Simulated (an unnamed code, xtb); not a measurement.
One start, two levels: GeF3(CH3), start shape: tetrahedral.

```xyz
8

Ge    -0.6407     0.6486     0.1152
F     -0.0766     1.8443     1.3737
F     -0.9195     1.5161    -1.4664
F     -2.1985    -0.1262     0.6671
C      0.7686    -0.7781    -0.1382
H      0.7317    -1.1481    -1.1628
H      1.7537    -0.3557     0.0598
H      0.5814    -1.6010     0.5517
```
Charge 0, spin multiplicity 1.

With GFN2-xTB in xtb the first stationary point (minimum) lies 24.85 kJ/mol below the start; the intended bonds are there, in a shape that is four-coordinate with largest angles of 116° and 116°; the optimisation stopped with the very soft methyl torsion (44 cm⁻¹) just short of the staggered C3v form.

Problem. What does PBE0/def2-TZVP, restricted (unnamed code) give from the same start?

Solution. The same connectivity: the first stationary point (minimum) lies 65.4 kJ/mol below the start; the intended bonds are there, in a shape that is tetrahedral; point group C3v.
Bonds (Å): Ge1–F2 1.714, Ge1–F3 1.714, Ge1–F4 1.714, Ge1–C5 1.911, C5–H6 1.089, C5–H7 1.089, C5–H8 1.089; angles (°): F2–Ge1–F3 105.4, F2–Ge1–F4 105.4, F2–Ge1–C5 113.3, F3–Ge1–F4 105.4, F3–Ge1–C5 113.3, F4–Ge1–C5 113.3, Ge1–C5–H6 109.2, Ge1–C5–H7 109.2, Ge1–C5–H8 109.2, H6–C5–H7 109.7, H6–C5–H8 109.7, H7–C5–H8 109.7.  Bonds are judged by distance (1.2 times the sum of covalent radii, 1.32 for bridging hydrogen, 1.5 where pieces are held stiffly; atoms across a flat four-ring of two O, N, S or halogen bridges, and doubly bridged s-block atoms, are not joined).
